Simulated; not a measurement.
The holmium ion Ho+, 66 electrons, occupied as [Xe] 4f11 6s1 (the NIST ground configuration).

Calculated with a radial shooting solver on a logarithmic mesh with Libxc functionals: Dirac Kohn-Sham, exchange-only LDA, spin-unpolarised, spherical densities, finite nucleus; open shells are shared between the two j in proportion to 2j + 1; Fermi nuclear charge, rms radius 5.2022 fm.

Energy parts (eV):
part                  energy
total             -343195.71
kinetic            377593.61
electron-nucleus  -847720.97
Hartree            133915.37
exchange            -6983.72

Orbitals (lengths in bohr, moments of r in powers of bohr; <r^-3> diverges for s and p1/2):
| orbital | occ. | eigenvalue (eV) | <r> | <1/r> | <r^-3> | small-component weight |
|---|---|---|---|---|---|---|
| 1s1/2 | 2 | -55377.03 | 0.02076 | 75.97 | - | 6.26e-02 |
| 2s1/2 | 2 | -9262.959 | 0.08760 | 18.24 | - | 1.39e-02 |
| 2p1/2 | 2 | -8820.887 | 0.07293 | 18.22 | - | 1.40e-02 |
| 2p3/2 | 4 | -7965.009 | 0.08009 | 15.88 | 11580 | 1.29e-02 |
| 3s1/2 | 2 | -2072.059 | 0.2297 | 6.666 | - | 4.47e-03 |
| 3p1/2 | 2 | -1877.930 | 0.2193 | 6.586 | - | 4.42e-03 |
| 3p3/2 | 4 | -1699.250 | 0.2328 | 5.988 | 2505 | 4.10e-03 |
| 3d3/2 | 4 | -1364.719 | 0.2054 | 5.874 | 425.5 | 3.99e-03 |
| 3d5/2 | 6 | -1325.641 | 0.2097 | 5.728 | 373.6 | 3.90e-03 |
| 4s1/2 | 2 | -412.7262 | 0.5191 | 2.792 | - | 1.44e-03 |
| 4p1/2 | 2 | -335.6352 | 0.5287 | 2.685 | - | 1.36e-03 |
| 4p3/2 | 4 | -295.3643 | 0.5600 | 2.477 | 564.6 | 1.24e-03 |
| 4d3/2 | 4 | -168.1163 | 0.5905 | 2.256 | 81.85 | 1.06e-03 |
| 4d5/2 | 6 | -160.8110 | 0.6016 | 2.205 | 70.62 | 1.03e-03 |
| 5s1/2 | 2 | -55.6353 | 1.278 | 1.045 | - | 2.92e-04 |
| 5p1/2 | 2 | -34.8330 | 1.446 | 0.9140 | - | 2.27e-04 |
| 5p3/2 | 4 | -29.7810 | 1.558 | 0.8385 | 69.13 | 1.96e-04 |
| 4f5/2 | 4.71429 | -9.0002 | 0.8430 | 1.613 | 10.03 | 6.03e-04 |
| 6s1/2 | 1 | -8.3223 | 3.704 | 0.3395 | - | 3.47e-05 |
| 4f7/2 | 6.28571 | -8.0229 | 0.8650 | 1.584 | 9.550 | 5.87e-04 |
| 5d3/2 | 0 | -6.1024 | 2.831 | 0.4666 | 2.989 | 5.98e-05 |
| 5d5/2 | 0 | -5.8484 | 2.929 | 0.4501 | 2.457 | 5.55e-05 |
| 6p1/2 | 0 | -5.1725 | 4.684 | 0.2665 | - | 2.16e-05 |
| 6p3/2 | 0 | -4.7813 | 4.972 | 0.2507 | 5.529 | 1.97e-05 |
| 7s1/2 | 0 | -2.5261 | 8.756 | 0.1471 | - | 8.70e-06 |
| 5f5/2 | 0 | -0.9622 | 14.23 | 0.08318 | 0.005390 | 1.73e-06 |
| 5f7/2 | 0 | -0.9617 | 14.24 | 0.08319 | 0.006322 | 1.79e-06 |

The highest occupied level is 4f7/2 at -8.023 eV. For comparison, the ionisation energy in NIST's Atomic Spectra Database is 11.78 eV (semi-empirical). In exact Kohn-Sham theory the highest level is minus the ionisation energy, but local and semilocal functionals leave it too shallow, through self-interaction and a potential that decays too fast; potentials with the right tail come closer. The electron density at the nucleus is 8.021e+05 e/bohr^3.

Beside tabulated values, note that spin-unpolarised runs miss the spin-polarisation part of the exchange energy of open shells.

Cost: the calculation behind this took 0.15 s on one thread (processor not recorded).
